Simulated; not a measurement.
The same ligand exchange along the group B, Al, Ga, In.

Program: an electronic-structure code. Geometries: PBE0-D4/def2-TZVP. ΔE: electronic, gas phase. CCSD(T)/CBS adds triple-zeta CCSD(T) − MP2 to the extrapolated MP2 energy (def2 sets, frozen cores). This one scheme is used for every species. Functionals use def2-TZVPP. B3LYP here is the variant with VWN-RPA as its local correlation; programs differ in this. def2 core potentials past Kr. For Ga, In outer-core shells are correlated without core-valence functions, which leaves a few kJ/mol of doubt a bond. Scalar relativity is left out up to krypton. One conformer a species, not always the lowest.

```json
{"reaction": "`CBCF` + HCl → `CBCl` + fluoromethane", "B3LYP-D4 (eV)": "-1.02", "ωB97X-V (eV)": "-1.01", "ωB97M-V (eV)": "-1.00", "MP2/CBS(def2) (eV)": "-1.09"}
{"reaction": "`[CH3][AlH][CH2]F` + HCl → `[CH3][AlH][Cl]` + fluoromethane", "B3LYP-D4 (eV)": "-2.03", "ωB97X-V (eV)": "-2.04", "ωB97M-V (eV)": "-2.03", "MP2/CBS(def2) (eV)": "-2.13"}
{"reaction": "`[CH3][GaH][CH2]F` + HCl → `[CH3][GaH][Cl]` + fluoromethane", "B3LYP-D4 (eV)": "-1.71", "ωB97X-V (eV)": "-1.70", "ωB97M-V (eV)": "-1.69", "MP2/CBS(def2) (eV)": "-1.72"}
{"reaction": "`[CH3][InH][CH2]F` + HCl → `[CH3][InH][Cl]` + fluoromethane", "B3LYP-D4 (eV)": "-1.85", "ωB97X-V (eV)": "-1.84", "ωB97M-V (eV)": "-1.81", "MP2/CBS(def2) (eV)": "-1.89"}
```

**Question.** Give the CCSD(T)/CBS values in the same order. (An estimate is asked.)

**Answer.** Computed: -1.03, -2.06, -1.68, -1.84 eV.

Largest T1 diagnostic: 0.012, for `[CH3][InH][CH2]F`.

Wall times of runs on species here (2 to 10 atoms): PBE0-D4/def2-TZVPP single point (10 runs), 0.2 to 3.5 s each; wB97X-V/def2-TZVPP single point (10 runs), 0.6 to 10 s each; PBE0-D4/def2-TZVP relaxation (10 runs), 0.65 to 69 s each; PBE0-D4/def2-TZVP vibrational analysis (8 runs), 1.5 s to 2.3 min each. They ran on 2 to 4 threads of various Arm Neoverse and Intel Xeon processors (where recorded). Some hosts were shared with other jobs. The program was a development build.
